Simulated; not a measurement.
Results of a calculation; reference values are marked as such.
Am+, configuration [Rn] 5f7 7s1.

Code: a radial shooting solver on a logarithmic mesh with Libxc functionals. Model: Dirac Kohn-Sham, AM05, spin-unpolarised, spherical densities, point nucleus; open shells fill j = l - 1/2 first.

Energy parts (eV):
part                       energy
total                  -830123.16
kinetic                1038121.97
electron-nucleus      -2162595.28
Hartree                 307792.66
exchange-correlation    -13442.51

Orbitals (lengths in bohr, moments of r in powers of bohr; <r^-3> diverges for s and p1/2; r(max) is where P^2 peaks):
orbital	occ.	eigenvalue (eV)	<r^2>	r(max)	<r^4>	<r^-3>
1s1/2	2	-125256.5	0.0002384	0.007643	1.644e-07	-
2s1/2	2	-23685.13	0.003495	0.04617	0.00002196	-
2p1/2	2	-22857.09	0.002393	0.03266	0.00001245	-
2p3/2	4	-18363.32	0.003554	0.04200	0.00002486	39700
3s1/2	2	-6042.608	0.02265	0.1306	0.0007806	-
3p1/2	2	-5667.421	0.02029	0.1207	0.0006587	-
3p3/2	4	-4623.209	0.02637	0.1392	0.001089	9982
3d3/2	4	-4038.758	0.01970	0.1067	0.0006829	1784
3d5/2	6	-3830.847	0.02131	0.1115	0.0007870	1346
4s1/2	2	-1570.539	0.1043	0.2901	0.01560	-
4p1/2	2	-1400.289	0.1037	0.2858	0.01576	-
4p3/2	4	-1123.386	0.1306	0.3214	0.02481	2681
4d3/2	4	-855.2544	0.1288	0.3085	0.02551	452.9
4d5/2	6	-804.9119	0.1372	0.3186	0.02884	332.2
4f5/2	6	-451.6249	0.1282	0.2686	0.02903	83.72
4f7/2	8	-438.1414	0.1323	0.2729	0.03079	78.01
5s1/2	2	-356.9480	0.4388	0.5973	0.2698	-
5p1/2	2	-289.2313	0.4736	0.6126	0.3197	-
5p3/2	4	-220.8555	0.5977	0.6856	0.5103	658.6
5d3/2	4	-122.3084	0.7452	0.7348	0.8392	93.13
5d5/2	6	-112.1589	0.7984	0.7584	0.9658	67.13
5f5/2	6	-9.0425	2.245	0.9518	12.68	7.598
5f7/2	1	-7.8941	2.467	0.9722	16.10	6.777
6s1/2	2	-56.7162	2.160	1.267	6.742	-
6p1/2	2	-37.1775	2.734	1.382	11.22	-
6p3/2	4	-26.5503	3.740	1.592	21.35	96.00
7s1/2	1	-8.9706	15.51	3.254	359.5	-

The highest occupied level is 5f7/2 at -7.894 eV. The density falls to 0.001 e/bohr^3 at r = 4.53 bohr. Summed over all electrons, <r^2> = 72.71 bohr^2, which gives a Langevin (diamagnetic) susceptibility term of -57.6 x 10^-6 cm^3/mol. For comparison, the ionisation energy in NIST's Atomic Spectra Database is 11.7 eV (semi-empirical). In exact Kohn-Sham theory the highest level is minus the ionisation energy, but local and semilocal functionals leave it too shallow, through self-interaction and a potential that decays too fast; potentials with the right tail come closer.

Beside tabulated values, note that spin-unpolarised runs miss the spin-polarisation part of the exchange energy of open shells.

The calculation behind this took 0.24 s of wall time on one thread (processor not recorded).
